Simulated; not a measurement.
Question: Species: Sg I. Configuration: [Rn] 5f14 6d3 7s2 7p1 (not the ground configuration). All-electron calculation, scalar-relativistic Kohn-Sham, r2SCAN, spin-polarised, spherical densities, finite nucleus; open shells are filled with parallel spins first (spin-orbit coupling, left out, can overturn this in heavy ions); meta-GGA in the generalised Kohn-Sham scheme; Fermi nuclear charge, rms radius 5.97 fm (estimated from 0.836 A^(1/3) + 0.57 fm). Program: a radial shooting solver on a logarithmic mesh with Libxc functionals. Some entries of the table are withheld. Estimate them.

| orbital | occ. | eigenvalue (hartree) | <r> (bohr) | <1/r> (bohr^-1) |
|---|---|---|---|---|
| 1s down | 1 | -6095.738 | 0.01087 | 163.2 |
| 1s up | 1 | -6095.738 | 0.01087 | 163.2 |
| 2s up | 1 | -1209.928 | 0.04557 | 38.59 |
| 2s down | 1 | -1209.924 | 0.04557 | 38.59 |
| 2p up | 3 | -942.9610 | 0.04465 | 29.10 |
| 2p down | 3 | -942.9577 | 0.04465 | 29.10 |
| 3s up | 1 | -319.7157 | 0.1183 | 13.95 |
| 3s down | 1 | -319.7155 | 0.1183 | 13.95 |
| 3p up | 3 | -247.6573 | 0.1262 | 11.36 |
| 3p down | 3 | -247.6571 | 0.1262 | 11.36 |
| 3d up | 5 | -198.4898 | 0.1160 | 10.31 |
| 3d down | 5 | -198.4880 | 0.1160 | 10.31 |
| 4s up | 1 | -88.63158 | 0.2529 | 6.107 |
| 4s down | 1 | -88.62943 | 0.2529 | 6.107 |
| 4p up | 3 | -65.20124 | 0.2792 | 5.123 |
| 4p down | 3 | -65.19974 | 0.2792 | 5.123 |
| 4d up | 5 | -46.37555 | 0.2884 | 4.600 |
| 4d down | 5 | -46.37340 | 0.2884 | 4.600 |
| 4f up | 7 | -28.12521 | 0.2763 | 4.249 |
| 4f down | 7 | -28.12303 | 0.2763 | 4.249 |
| 5s up | 1 | -21.61821 | 0.5077 | 2.846 |
| 5s down | 1 | -21.61108 | 0.5077 | 2.846 |
| 5p up | 3 | -14.01902 | 0.5803 | 2.381 |
| 5p down | 3 | -14.01367 | 0.5804 | 2.380 |
| 5d up | 5 | -7.35694 | 0.6621 | 2.020 |
| 5d down | 5 | -7.35286 | 0.6620 | 2.019 |
| 6s up | 1 | -3.51844 | 1.087 | 1.238 |
| 6s down | 1 | -3.49192 | 1.080 | 1.247 |
| 6p up | 3 | -1.66286 | 1.374 | 0.9460 |
| 6p down | 3 | -1.59944 | 1.357 | 0.9602 |
| 5f up | 7 | -1.23744 | 0.8635 | 1.520 |
| 5f down | 7 | -1.22396 | 0.8569 | 1.528 |
| 7s up | 1 | -0.35452 | 2.863 | 0.4432 |
| 7s down | 1 | -0.27512 | 2.972 | 0.4234 |
| 6d up | 3 | -0.25719 | 2.194 | 0.5879 |
| 6d down | 0 | -0.16401 | 2.234 | 0.5840 |
| 7p up | 1 | -0.09192 | 4.366 | (1) |
| 7p down | 0 | -0.03021 | 4.195 | (2) |

Answer: 
(1) 7p up <1/r> (bohr^-1): 0.2871
(2) 7p down <1/r> (bohr^-1): 0.2940

Cost: the calculation behind this took 0.36 s (wall time) on one thread (processor not recorded).
